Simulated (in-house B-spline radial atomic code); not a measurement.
Successive ionisation energies of bohrium; each step leads to the configuration of the next row (after the last: [Xe] 4f14 5d1). NIST's values go from ground level to ground level; the uncertainty of those that are theory runs from under 0.1 % in few-electron ions to several per cent in heavy many-electron ones. Computed with a radial B-spline atomic code at the basis-set limit: non-relativistic Hartree-Fock, average of the configuration, point nuclei.

This level leaves out relativity, spin-orbit splitting included, which matters for heavy ions.

```
  ion  configuration  ionisation energy (eV)  tabulated value (eV)  computed minus tabulated (eV)  highest orbital  largest mean radius (bohr)
Bh33+  [Xe] 4f14 5d6                  1100.1                  1088                           12.1               5d                     0.58049
Bh34+  [Xe] 4f14 5d5                       ?                     ?                              ?                ?                           ?
Bh35+  [Xe] 4f14 5d4                  1179.1                  1197                          -17.9               5d                     0.57327
Bh36+  [Xe] 4f14 5d3                       ?                     ?                              ?                ?                           ?
Bh37+  [Xe] 4f14 5d2                  1259.5                  1280                          -20.5               5d                     0.56629
```

Problem. Fill in the row of Bh34+.

Solution. ionisation energy (eV): 1139.4; tabulated value (eV): 1126; computed minus tabulated (eV): 13.4; highest orbital: 5d; largest mean radius (bohr): 0.57685.

Problem. Fill in the row of Bh36+.

Solution. ionisation energy (eV): 1219.1; tabulated value (eV): 1237; computed minus tabulated (eV): -17.9; highest orbital: 5d; largest mean radius (bohr): 0.56975.

Time and hardware: 6 timed runs behind this needed 0.07 to 0.32 s of wall time each (median 0.11 s), on one thread (processor not recorded).
